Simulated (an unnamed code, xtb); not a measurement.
One start relaxed at several levels (xtb for GFN2-xTB, else the unnamed code in def2-TZVP; the unnamed code runs restricted): C5H10S, drawn as C=C(S)CCC.

```xyz
16

C      0.5239     0.8218    -0.5468
S     -0.1862    -0.8864     2.7983
C      0.6452    -2.1339     0.5344
C      0.0065    -1.0641     1.0222
C     -0.5782    -0.0215     0.1051
C     -0.0689     1.9016    -1.4473
H      1.1873     0.1721    -1.1579
H      1.1379     1.3081     0.2427
H     -1.4077    -1.5858     2.7902
H      0.7617    -2.2734    -0.5360
H      1.0549    -2.8844     1.2030
H     -1.2489     0.6453     0.6895
H     -1.1936    -0.5190    -0.6766
H      0.7505     2.4938    -1.9064
H     -0.6710     1.4394    -2.2585
H     -0.7136     2.5864    -0.8561
```
Charge 0, spin multiplicity 1.

Bonds are judged by distance (1.2 times the sum of covalent radii, 1.32 for bridging hydrogen, 1.5 where pieces are held stiffly; atoms across a flat four-ring of two O, N, S or halogen bridges, and doubly bridged s-block atoms, are not joined).

| level | first stationary point | lowering from it (kcal/mol) | final structure | point group | C–C bonds (Å) | C–S bonds (Å) | C–H bonds (Å) | lowest mode (cm⁻¹) | rough cost (core-s, shared machine) |
|---|---|---|---|---|---|---|---|---|---|
| GFN2-xTB | minimum | 0.0 | same bonds | C1 | 1.325 to 1.533 | 1.778 | 1.076 to 1.094 | 72 | - |
| PBE0-D3(BJ) | minimum | 0.0 | same bonds | C1 | ? | ? | ? | 78 | 1000 |

### Question
Estimate the withheld PBE0-D3(BJ) entries.

### Answer

- PBE0-D3(BJ), C–C bonds (Å): 1.330 to 1.525
- PBE0-D3(BJ), C–S bonds (Å): 1.765
- PBE0-D3(BJ), C–H bonds (Å): 1.083 to 1.098

GFN2-xTB: Another start of this set ends 14.0 kcal/mol lower at this level (CC1(C)CCS1; C1).
PBE0-D3(BJ): Another start of this set ends 9.13 kcal/mol lower at this level (C[C@@H]1SC1(C)C; C1).
